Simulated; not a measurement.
Values are calculated unless marked as measured or tabulated.
Task: These are the eigenvalues of the occupied orbitals of an atom or ion with whole-number occupations (eV). Code: a radial shooting solver on a logarithmic mesh with Libxc functionals. Model: scalar-relativistic Kohn-Sham, LB94 model potential, spin-polarised, spherical densities, finite nucleus; Fermi nuclear charge, rms radius of each element as measured or else 0.836 A^(1/3) + 0.57 fm.

orbital  eigenvalue
1s down   -174712.4
1s up     -174712.4
2s up     -35013.33
2s down   -35013.30
2p up     -26992.27
2p down   -26992.24
3s up     -9336.963
3s down   -9336.900
3p up     -7185.995
3p down   -7185.943
3d up     -5774.296
3d down   -5774.208
4s up     -2655.882
4s down   -2655.773
4p up     -1960.785
4p down   -1960.705
4d up     -1423.616
4d down   -1423.542
4f up     -909.2321
4f down   -909.1648
5s up     -707.4040
5s down   -707.2306
5p up     -477.0776
5p down   -476.8772
5d up     -285.6750
5d down   -285.5717
6s down   -172.6320
6s up     -172.0593
6p down   -112.9679
6p up     -112.4189
5f down   -110.2842
5f up     -110.1372
6d up      -65.6845

Which element is it, and in what charge state? The configuration may be excited. Open shells, if any, are filled with parallel spins first.

Result: Z = 108, hassium, charge +5: Hs5+ in [Rn] 5f14 6d3. The list shows which subshells hold electrons but not how many an open one holds; the 1s level, -6420.6 hartree, gives Z - s = 113.3 by -(Z - s)^2/2, which with screening and relativity narrows Z to a few neighbours, and the depths of the outer levels then fix element, charge and occupations together.

The run behind this took 0.3 s of wall time on one thread (processor not recorded).
